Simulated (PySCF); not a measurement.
Constitutional and geometric isomers with formula C2H4N2. All species are isolated molecules in the gas phase. One relaxed conformer stands for each flexible species; it need not be the lowest. Strings in code marks are SMILES.

The LUMO from two functionals at the same geometries (B3LYP-D3(BJ)/def2-TZVP), both in PySCF: PBE-D3(BJ)/def2-TZVP and B3LYP-D3(BJ)/def2-TZVP. B3LYP has the VWN-RPA correlation part, as in Gaussian. 

| species | PBE-D3(BJ)/def2-TZVP (eV) | B3LYP-D3(BJ)/def2-TZVP (eV) |
|---|---|---|
| `CNC#N` | -0.57 | -0.02 |
| `C(/C=N\[H])=N/[H]` (N–C–C–N torsion 180°) | -3.11 | -2.30 |
| `N=C=CN` | -1.47 | -0.67 |
| `[H]/N=C\N=C` (C–N–C–N torsion 68°) | -2.41 | -1.56 |

Over these rows, drawn at random from the members with no instability flagged (it was tested for open shells, ions and some series alone), PBE minus B3LYP-D3(BJ): mean -0.75 eV, from -0.84 eV to -0.54 eV.
